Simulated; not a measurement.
Reactions of C2H9NOSi (`CO[SiH](C)N`).

Program: an electronic-structure code. Geometries: PBE0-D4/def2-TZVP. ΔE: electronic, gas phase. CCSD(T)/CBS is the MP2 limit (def2-TZVPP, def2-QZVPP) plus CCSD(T) − MP2 in def2-TZVPP, frozen cores. This one scheme is used for every species, atoms too. For atomizations the MP2-based limit and the directly extrapolated one differ by several kJ/mol either way, and by 10 to 25 for some Ge, Se and Sn compounds, so smaller differences from it don't rank the levels. Functionals use def2-TZVPP. Open shells (•) are unrestricted, without spin–orbit coupling. Spin–orbit coupling would lower the free atoms: a little for C, O, Si. One conformer a species, not always the lowest.

```
                                                          reaction  ωB97X-V (kJ/mol)  HF/CBS(def2) (kJ/mol)  r2SCAN-D4 (kJ/mol)  CCSD(T)/CBS(def2) (kJ/mol)
                                    `CO[SiH](C)N` → `C[Si](C)(N)O`               -99                    -89                -107                        -107
`CO[SiH](C)N` + `[SiH3]O[SiH2]S` → `CS[SiH2]O[SiH3]` + `CO[SiH2]N`                57                     57                  61                          57
                        `CO[SiH](C)N` + NH₃ → `C[SiH](N)N` + CH₃OH                49                     49                  49                          48
                                `CO[SiH](C)N` → `C[SiH2]N` + `C=O`               221                    198                 225                         220
                         `CO[SiH](C)N` + H–F → `CO[SiH](N)F` + CH₄              -167                   -193                -170                        -163
                         `CO[SiH](C)N` + NH₃ → `CO[SiH](N)N` + CH₄               -73                    -83                 -74                         -73
               `CO[SiH](C)N` + silanol → `CO[SiH](N)O[SiH3]` + CH₄              -139                   -159                -140                        -141
                       `CO[SiH](C)N` → 2 C• + 9 H• + N• + O• + Si•              5243                   3831                5220                        5233
`CO[SiH](C)N` + orthosilicic acid → `CO[SiH](C)O[Si](O)(O)O` + NH₃               -70                    -78                 -70                         -71
                                   `CO[SiH](C)N` → `CO[Si]C` + NH₃               257                    253                 260                         247
```

Largest T1 diagnostic: 0.015, for `C=O`.

Wall times of runs on species here (2 to 19 atoms): PBE0-D4/def2-TZVPP single point (19 runs), 0.15 to 15 s each on 2 to 6 threads, plus one NVIDIA H100 GPU for 4 of the runs; wB97X-V/def2-TZVPP single point (19 runs), 0.4 to 15 s each on 2 to 6 threads, plus one NVIDIA H100 GPU for 4 of the runs; MP2/def2-QZVPP single point (12 runs), 3.5 to 36 s each on 2 to 6 threads, plus one NVIDIA H100 GPU for 4 of the runs; PBE0-D4/def2-TZVP vibrational analysis (13 runs), 1.2 s to 4.1 min each on 2 to 4 threads. They ran on various AMD EPYC, Arm Neoverse and Intel Xeon processors (where recorded). Some hosts and some GPUs were shared, so the times are rough. The program was a development build.
